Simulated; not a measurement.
Results of a calculation; reference values are marked as such.
Rf3+, configuration [Xe] 4f14 5d10 5f14 6s1 6p6 7s1 6d1 (not the ground configuration).

Code: a radial shooting solver on a logarithmic mesh with Libxc functionals. Model: scalar-relativistic Kohn-Sham, PBEsol, spin-polarised, spherical densities, finite nucleus; open shells are filled with parallel spins first (spin-orbit coupling, left out, can overturn this in heavy ions); Fermi nuclear charge, rms radius 5.95 fm (estimated from 0.836 A^(1/3) + 0.57 fm).

Energy parts (Ry):
total: -76895.3573
kinetic: 96156.7397
electron-nucleus: -199699.9500
Hartree: 27813.5861
exchange-correlation: -1165.7330

Orbitals (lengths in bohr, moments of r in powers of bohr):
| orbital | occ. | eigenvalue (Ry) | <r^4> |
|---|---|---|---|
| 1s up | 1 | -11585.66 | 9.873e-08 |
| 1s down | 1 | -11585.64 | 9.873e-08 |
| 2s up | 1 | -2278.729 | 0.00001263 |
| 2s down | 1 | -2278.722 | 0.00001263 |
| 2p up | 3 | -1796.510 | 0.00001338 |
| 2p down | 3 | -1796.503 | 0.00001338 |
| 3s up | 1 | -598.9424 | 0.0004451 |
| 3s down | 1 | -598.9370 | 0.0004451 |
| 3p up | 3 | -468.6264 | 0.0005951 |
| 3p down | 3 | -468.6212 | 0.0005951 |
| 3d up | 5 | -376.5092 | 0.0004698 |
| 3d down | 5 | -376.5034 | 0.0004698 |
| 4s up | 1 | -164.9782 | 0.008493 |
| 4s down | 1 | -164.9694 | 0.008492 |
| 4p up | 3 | -122.6471 | 0.01276 |
| 4p down | 3 | -122.6374 | 0.01276 |
| 4d up | 5 | -87.54499 | 0.01557 |
| 4d down | 5 | -87.53429 | 0.01557 |
| 4f up | 7 | -52.96587 | 0.01513 |
| 4f down | 7 | -52.95581 | 0.01512 |
| 5s up | 1 | -40.95555 | 0.1324 |
| 5s down | 1 | -40.93906 | 0.1323 |
| 5p up | 3 | -27.19215 | 0.2311 |
| 5p down | 3 | -27.17412 | 0.2305 |
| 5d up | 5 | -14.92424 | 0.4303 |
| 5d down | 5 | -14.89681 | 0.4279 |
| 5f up | 7 | -3.73256 | 1.951 |
| 5f down | 7 | -3.67732 | 1.881 |
| 6s up | 1 | -8.10460 | 2.899 |
| 6s down | 0 | -8.01905 | 2.871 |
| 6p up | 3 | -4.79386 | 7.415 |
| 6p down | 3 | -4.69011 | 7.270 |
| 6d up | 1 | -2.16322 | 35.28 |
| 6d down | 0 | -2.03151 | 34.87 |
| 7s up | 1 | -2.19165 | 81.48 |
| 7s down | 0 | -2.04868 | 83.15 |

The highest occupied level is 6d up at -29.432 eV. The configuration is held as typed, so some empty levels lie below it. The spin density at the nucleus is 6360 e/bohr^3 (1s 18, 2s 4, 3s 3, 4s -0, 5s 3, 6s 5427, 7s 905). Summed over all electrons, <r^2> = 53.14 bohr^2, which gives a Langevin (diamagnetic) susceptibility term of -42.1 x 10^-6 cm^3/mol. Spin moment in Bohr magnetons: 3. The electron density at the nucleus is 1.947e+07 e/bohr^3 (large components only).

Time and hardware: the calculation behind this took 0.72 s of wall time on one thread (processor not recorded).
